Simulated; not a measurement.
Question: These are the eigenvalues of the occupied orbitals of an atom or ion with whole-number occupations (hartree). Calculated with a radial shooting solver on a logarithmic mesh with Libxc functionals: Dirac Kohn-Sham, PBE, spin-unpolarised, spherical densities, point nucleus.

1s1/2: -3931.108
2s1/2: -727.2776
2p1/2: -700.4695
2p3/2: -580.9782
3s1/2: -183.4861
3p1/2: -171.3522
3p3/2: -144.0650
3d3/2: -124.6874
3d5/2: -119.0611
4s1/2: -47.74757
4p1/2: -42.34498
4p3/2: -35.35316
4d3/2: -26.70013
4d5/2: -25.40435
4f5/2: -14.06648
4f7/2: -13.73992
5s1/2: -12.46249
5p1/2: -10.42849
5p3/2: -8.85158
5d3/2: -5.88056
5d5/2: -5.64848
6s1/2: -4.11277
6p1/2: -3.47826

Which element is it, and in what charge state? The configuration may be excited. Open shells, if any, fill j = l - 1/2 first.

Answer: Z = 89, actinium, charge +7: Ac7+ in [Hg] 6p2. The list shows which subshells hold electrons but not how many an open one holds; the 1s level, -3931.1 hartree, gives Z - s = 88.7 by -(Z - s)^2/2, which with screening and relativity narrows Z to a few neighbours, and the depths of the outer levels then fix element, charge and occupations together.

Run time: the run behind this took 0.21 s of wall time on one thread (processor not recorded).
